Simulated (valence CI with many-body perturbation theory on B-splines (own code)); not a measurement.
## Ladder of approximations for Lr80+

Computed by configuration interaction combined with many-body perturbation theory (CI+MBPT): five valence electrons over a frozen Dirac-Fock core [Ar], a basis of 7 s, 7 p, 8 d, 6 f, 4 g, 1 h functions for each j, with the one-electron correlation potential Σ1 (screened to all orders), the two-electron term Σ2, the three-electron term Σ3, Breit, model QED; selected single and double excitations, second order for the rest (own B-spline code, finite nucleus).

No measured spectrum was set against this ion. As an estimate, large intervals hold to a few tenths of a per cent, small ones and those within an open d or f shell to about a per cent. The list stops below the first excitations out of the core. Only levels of the ground parity were solved; by the run's estimate the other parity begins above the list, which can be wrong where configurations are misplaced.

Each rung adds one term. CI alone is the Dirac-Coulomb CI over the frozen core; QED comes last and gives the full result, which names the levels. Energies are above (3d3/2^4 3d5/2) J=5/2 on the same rung, in Ry.

Levels are named by their leading jj configuration (3d3/2^4 stands for four electrons in 3d with j = 3/2), which in mixed levels can hold well under half, so a name can repeat and another be missing. Letters in brackets count levels of one name in rising energy.

| Level | CI alone |
| --- | --- |
| (3d3/2^3 3d5/2^2) J=5/2 [a] | 23.603 |
| (3d3/2^3 3d5/2^2) J=11/2 | 25.175 |
| (3d3/2^3 3d5/2^2) J=7/2 [a] | 24.902 |
| (3d3/2^3 3d5/2^2) J=3/2 [a] | 25.080 |
| (3d3/2^3 3d5/2^2) J=9/2 | 25.809 |
| (3d3/2^3 3d5/2^2) J=5/2 [b] | 26.245 |
| (3d3/2^3 3d5/2^2) J=7/2 [b] | 26.704 |
| (3d3/2^3 3d5/2^2) J=1/2 | 26.869 |
| (3d3/2^3 3d5/2^2) J=3/2 [b] | 28.864 |

(1) What do these energies become with core correlation, Breit and QED?

(2) How does the ionisation energy move along the ladder, and which term matters most?

## Answers

(1) (3d3/2^3 3d5/2^2) J=5/2 [a] 23.414 (-0.1888); (3d3/2^3 3d5/2^2) J=11/2 24.457 (-0.7174); (3d3/2^3 3d5/2^2) J=7/2 [a] 24.519 (-0.3821); (3d3/2^3 3d5/2^2) J=3/2 [a] 24.889 (-0.1911); (3d3/2^3 3d5/2^2) J=9/2 25.278 (-0.5307); (3d3/2^3 3d5/2^2) J=5/2 [b] 25.847 (-0.3979); (3d3/2^3 3d5/2^2) J=7/2 [b] 26.274 (-0.4301); (3d3/2^3 3d5/2^2) J=1/2 26.606 (-0.2632); (3d3/2^3 3d5/2^2) J=3/2 [b] 28.670 (-0.1936).

(2) CI alone 10913, + Σ1 10915, + Σ2 10926, + Σ3 10927, + Breit 10919, + QED 10919 eV. The largest step is Σ2, 12 eV. NIST lists 10920 ± 150 eV (theoretical).

Timing: the run behind this took 2.8 min of wall time on one thread of Intel Xeon Platinum 8175M (Skylake/Cascade Lake). The host was shared, so the time is rough.
